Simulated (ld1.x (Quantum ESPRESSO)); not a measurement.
# Building the PAW potential for gold (Au) (PBE, scalar-relativistic).

ld1.x (Quantum ESPRESSO) 7.5 input, shortened:

```
&input
   title='Au', zed=79., rel=1, dft='PBE', iswitch=3,
   config='[Xe] 4f14 5d10 6s1 6p0'
 /
 &inputp
   pseudotype=3, lpaw=.true., tm=.true., lloc=-2, rcloc=2.45,
   nlcc=.true., new_core_ps=.true., rcore=1.45,
   which_augfun='PSQ', rmatch_augfun_nc=.true.
 /
6
6S  1  0   1.00   0.00  1.80  2.25  0.0
6S  1  0   0.00   1.95  1.80  2.25  0.0
6P  2  1   0.00   0.00  2.30  2.70  0.0
6P  2  1   0.00   0.55  2.30  2.70  0.0
5D  3  2  10.00   0.00  1.35  1.80  0.0
5D  3  2   0.00   1.30  1.35  1.80  0.0
 &test
   configts(1)='5d10 6s1 6p0'
 /
```

All-electron outer shells of the reference configuration (PBE, scalar-relativistic, ld1.x):

```json
{"shell": "4f", "level (eV)": "-81.12", "outermost node (bohr)": "–", "outermost maximum (bohr)": "0.37"}
{"shell": "5p", "level (eV)": "-59.78", "outermost node (bohr)": "0.52", "outermost maximum (bohr)": "0.96"}
{"shell": "5d", "level (eV)": "-6.88", "outermost node (bohr)": "0.56", "outermost maximum (bohr)": "1.21"}
{"shell": "6s", "level (eV)": "-5.76", "outermost node (bohr)": "1.11", "outermost maximum (bohr)": "2.32"}
{"shell": "6p", "level (eV)": "-0.77", "outermost node (bohr)": "1.32", "outermost maximum (bohr)": "3.64"}
```

Problem. Is a potential produced?

Solution. No. ld1.x (Quantum ESPRESSO) 7.5 stopped with "new_paw_hamiltonian: negative rho": the spherical valence density built from the smooth waves and the augmentation charge turned negative at some radius.

The run behind this lasted 0.22 s of wall time on one thread (processor not recorded).
